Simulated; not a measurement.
Minus the highest occupied eigenvalue as an estimate of the ionisation energy, Lr80+ to Lr99+. The LB94 potential has the -1/r tail that LDA and GGA lack but no energy functional. Calculated with a radial shooting solver on a logarithmic mesh with Libxc functionals: scalar-relativistic Kohn-Sham, LB94 model potential, spin-polarised, spherical densities, finite nucleus; open shells are filled with parallel spins first (spin-orbit coupling, left out, can overturn this in heavy ions); Fermi nuclear charge, rms radius 5.95 fm (estimated from 0.836 A^(1/3) + 0.57 fm).

| species | configuration | HOMO | -e(HOMO) (eV) | <r> (bohr) | IE, NIST (eV) | kind |
|---|---|---|---|---|---|---|
| Lr80+ | [Ar] 3d5 | 3d up | 11073.6 | 0.113 | 10920 | theory |
| Lr81+ | [Ar] 3d4 | 3d up | 11279.1 | 0.112 | 11470 | theory |
| Lr82+ | [Ar] 3d3 | 3d up | 11485.7 | 0.112 | 11680 | theory |
| Lr83+ | [Ar] 3d2 | 3d up | 11693.2 | 0.111 | 11910 | theory |
| Lr84+ | [Ar] 3d1 | 3d up | 11901.5 | 0.111 | 12120 | theory |
| Lr85+ | [Ar] | 3p | 13162.9 | 0.123 | 12710 | theory |
| Lr86+ | [Ne] 3s2 3p5 | 3p down | 13352.3 | 0.122 | 12890 | theory |
| Lr87+ | [Ne] 3s2 3p4 | 3p down | 13542.2 | 0.122 | 13090 | theory |
| Lr88+ | [Ne] 3s2 3p3 | 3p up | 13760.2 | 0.121 | 13300 | theory |
| Lr89+ | [Ne] 3s2 3p2 | 3p up | 13952.6 | 0.121 | 15300 | theory |
| Lr90+ | [Ne] 3s2 3p1 | 3p up | 14145.5 | 0.120 | 15600 | theory |
| Lr91+ | [Ne] 3s2 | 3s | 16131.7 | 0.116 | 16000 | theory |
| Lr92+ | [Ne] 3s1 | 3s up | 16342.2 | 0.116 | 16200 | theory |
| Lr93+ | [Ne] | 2p | 33982 | 0.0455 | 32400 | theory |
| Lr94+ | [He] 2s2 2p5 | 2p down | 34489 | 0.0453 | 32900 | theory |
| Lr95+ | [He] 2s2 2p4 | 2p down | 34992 | 0.0451 | 33400 | theory |
| Lr96+ | [He] 2s2 2p3 | 2p up | 35613 | 0.0449 | 33900 | theory |
| Lr97+ | [He] 2s2 2p2 | 2p up | 36131 | 0.0447 | 41600 | theory |
| Lr98+ | [He] 2s2 2p1 | 2p up | 36645 | 0.0445 | 42300 | theory |
| Lr99+ | [He] 2s2 | 2s | 43329 | 0.0464 | 43200 | theory |

Reference values: NIST Atomic Spectra Database (exp. = measured, semi-emp. = semi-empirical, theory = theoretical value adopted there). Open shells are spherical and high-spin; term and fine-structure splittings are not resolved. Spin-orbit splitting is averaged out at the scalar-relativistic level.

Cost: 20 timed runs behind this needed 0.09 to 0.19 s of wall time each (median 0.13 s), on one thread (processor not recorded).
